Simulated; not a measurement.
Isolated molecules relaxed with PBE0-D4/def2-TZVP; ΔE leaves out vibrations. CBS: MP2 limit from def2 TZ/QZ plus the TZ coupled-cluster correction, frozen cores. This one scheme is used for every species. DFT in def2-TZVPP. B3LYP here is the variant with VWN-RPA as its local correlation; programs differ in this. HSE06 is defined as in plane-wave codes. def2 core potentials past Kr. For Ge, In outer-core shells are correlated without core-valence functions, which leaves a few kJ/mol of doubt a bond. Scalar relativity is left out up to krypton. One conformer a species, not always the lowest.

Consider the formal exchange of groups at a Ge–Si bond: `C[SiH2][GeH2][F]` + `[InH3]` → `[F][GeH2][InH2]` + `C[SiH3]`.

```
          level  ΔE (kcal/mol)  difference from CCSD(T)/CBS
         PBE-D4           -7.4                          1.5
        PBE0-D4           -7.5                          1.4
       BHLYP-D4           -8.8                          0.1
       PBE-QIDH           -8.2                          0.7
         r2SCAN           -8.0                          0.9
           PBE0           -8.1                          0.8
          B3LYP           -9.6                         -0.7
        r2SCANh           -8.1                          0.8
        r2SCAN0           -8.2                          0.7
          HSE06           -8.1                          0.8
          BHLYP           -9.6                         -0.7
      CAM-B3LYP           -8.8                          0.1
CCSD/def2-TZVPP           -8.3                          0.6
  HF/def2-QZVPP           -9.7                         -0.8
   HF/CBS(def2)           -9.7                         -0.8
  MP2/CBS(def2)           -9.8                         -0.9
    CCSD(T)/CBS           -8.9                            0
```

Largest T1 diagnostic among the species: 0.014.

Leaving LDA and LC-ωPBE aside and taking each functional with its dispersion term where it has one, the values, not all of them listed here, spread over 4.0 kcal/mol, from B2PLYP to B97M-V. LDA lies +1.2 kcal/mol from PBE without D4. The D4 term adds +1.1 kcal/mol with B3LYP and +0.6 kcal/mol with PBE0; it sums over pairs of atoms, weighted by their polarisabilities, and B3LYP, whose exchange is more repulsive, gets the larger term.

CCSD(T)/CBS has its own doubt, a few kJ/mol and more with outer-core shells, so smaller differences from it don't rank the levels.

Wall times of runs on species here (4 to 11 atoms): PBE-D4/def2-TZVPP single point (4 runs), 0.75 to 4 s each on 2 to 4 threads; BHLYP-D4/def2-TZVPP single point (4 runs), 0.7 to 6.5 s each on 2 to 4 threads; B97M-V/def2-TZVPP single point (4 runs), 2.5 to 16 s each on 2 to 4 threads; PBE0-D4/def2-TZVP relaxation (4 runs), 2.9 to 90 s each on 2 to 4 threads; CCSD(T)/def2-QZVPP single point, 33 s on 2 threads; PBE0-D4/def2-TZVP vibrational analysis (4 runs), 18 s to 2.5 min each on 2 to 4 threads. They ran on Arm Neoverse V1 or Arm Neoverse V2 (where recorded). Some hosts were shared, and the program was a development build.
